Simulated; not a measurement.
Gas-phase electronic energies from the program, PBE0-D4/def2-TZVP geometries. CCSD(T)/CBS adds triple-zeta CCSD(T) − MP2 to the extrapolated MP2 energy (def2 sets, frozen cores). This one scheme is used for every species. Functionals use def2-TZVPP. B3LYP here is the variant with VWN-RPA as its local correlation; programs differ in this. Each species was taken in one conformer, which may not be the lowest.

Reaction (ligand exchange at the Si–N bond): `CN([SiH3])[SiH2]O` + `CCS` → `CCS[SiH3]` + `CN[SiH2]O`

`CN([SiH3])[SiH2]O`:

```xyz
14

C    -0.066    1.358    0.780
N     0.233    0.073    0.153
Si    1.628    0.035   -0.871
Si   -0.889   -1.220    0.300
O    -2.121   -1.235   -0.794
H    -0.804    1.234    1.578
H    -0.460    2.089    0.066
H     0.832    1.789    1.237
H     2.835    0.429   -0.092
H     1.783   -1.341   -1.403
H     1.504    0.997   -2.003
H    -0.172   -2.489    0.060
H    -1.465   -1.110    1.669
H    -2.837   -0.609   -0.679
```

`CCS`:

Cartesian coordinates in Å:
```
C -0.958 -0.042 -0.096
C 0.505 -0.422 -0.195
S 1.561 0.363 1.051
H -1.354 -0.272 0.895
H -1.547 -0.584 -0.841
H -1.098 1.027 -0.272
H 0.640 -1.492 -0.021
H 0.906 -0.209 -1.188
H 1.344 1.631 0.667
```

`CCS[SiH3]`:

Z-matrix (Å, degrees):
```
C
C 1 1.515
H 1 1.092 2 111.1
H 1 1.093 2 110.1 3 -119.8
H 1 1.092 2 111.1 3 120.3
S 2 1.827 1 109.6 3 -60.3
H 2 1.092 1 110.7 3 179.8
H 2 1.092 1 110.7 3 59.6
Si 6 2.123 2 99.3 1 179.9
H 9 1.483 6 106.5 2 179.8
H 9 1.488 6 111.2 2 59.9
H 9 1.488 6 111.2 2 -60.3
```

`CN[SiH2]O`:

Cartesian coordinates in Å:
```
C -0.658 -1.039 0.982
N 0.042 0.211 0.786
Si 0.233 1.017 -0.704
O 1.458 0.528 -1.698
H 0.007 -1.911 1.004
H -1.369 -1.187 0.165
H -1.234 -1.031 1.912
H 0.657 0.455 1.546
H 0.571 2.427 -0.412
H -1.060 0.835 -1.420
H 1.352 -0.304 -2.161
```

```csv
level,ΔE (kJ/mol),difference from CCSD(T)/CBS
PBE-D4,-11.7,-9.1
r2SCAN-D4,-7.7,-5.1
B3LYP-D4,-2.6,0.0
ωB97X-V,-3.4,-0.8
ωB97M-V,-2.3,0.3
B2PLYP,-4.0,-1.4
PBE,-14.6,-12.0
r2SCAN,-8.5,-5.9
PBE0,-12.3,-9.7
B3LYP,-7.3,-4.7
HF/def2-TZVPP,-1.5,1.1
SCS-MP2/def2-TZVPP,1.1,3.7
CCSD/def2-TZVPP,1.1,3.7
MP2/def2-QZVPP,-2.3,0.3
MP2/CBS(def2),-4.1,-1.5
CCSD/CBS(def2),-2.2,0.4
CCSD(T)/CBS,-2.6,0
```

Largest T1 diagnostic among the species: 0.011.

The D4 term adds +4.7 kJ/mol with B3LYP and +2.6 kJ/mol with PBE0; it sums over pairs of atoms, weighted by their polarisabilities, and B3LYP, whose exchange is more repulsive, gets the larger term.

CCSD(T)/CBS has its own doubt, a few kJ/mol and more with outer-core shells, so smaller differences from it don't rank the levels.

Wall times of runs on species here (9 to 14 atoms): PBE-D4/def2-TZVPP single point (4 runs), 1.7 to 7 s each on 2 to 4 threads, plus one NVIDIA H100 GPU for one of the runs; wB97X-V/def2-TZVPP single point (4 runs), 3.7 to 16 s each on 2 to 4 threads, plus one NVIDIA H100 GPU for one of the runs; CCSD(T)/def2-TZVPP single point (4 runs), 6 s to 5.7 min each on 2 to 4 threads, plus one NVIDIA H100 GPU for 2 of the runs; PBE0-D4/def2-TZVP vibrational analysis (3 runs), 50 s to 6.6 min each on 2 to 4 threads. They ran on various AMD EPYC, Arm Neoverse and Intel Xeon processors (where recorded). Some hosts and some GPUs were shared, so the times are rough. The program was a development build.
